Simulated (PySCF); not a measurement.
# Electron correlation in Fm⁸⁹⁺ (fermium, charge +89)

[Ne] 3s1, 2S determinant. Calculation: PySCF 2.14, in an uncontracted even-tempered set (16 s from 36 bohr⁻², ratio 2.5; 13 p from 46 bohr⁻², ratio 2.5; 4 d from 170 bohr⁻², ratio 2.7; 4 f from 250 bohr⁻², ratio 2.7); the spin-free X2C one-electron Hamiltonian (Gaussian nucleus). Frozen: 1s2; 9 electrons correlated; the 18 highest virtual orbitals of each spin left out.

MP2 pair energies summed by pair of shells (mhartree):

```tsv
pair	energy	share (%)
2p-2p	-252.95	62.8
2s-2p	-86.07	21.4
2p-3s	-41.23	10.2
2s-2s	-15.92	4.0
2s-3s	-6.51	1.6
```

Total MP2 correlation energy: -402.66 mhartree.

At this charge the one-electron X2C treatment keeps the bare 1/r₁₂, with no two-electron picture change or Breit term. The effect here is smaller than on the frozen 1s shell; and a scalar Hamiltonian misses the large spin-orbit splitting of the p shells, which matters for ns² → np² pairs.
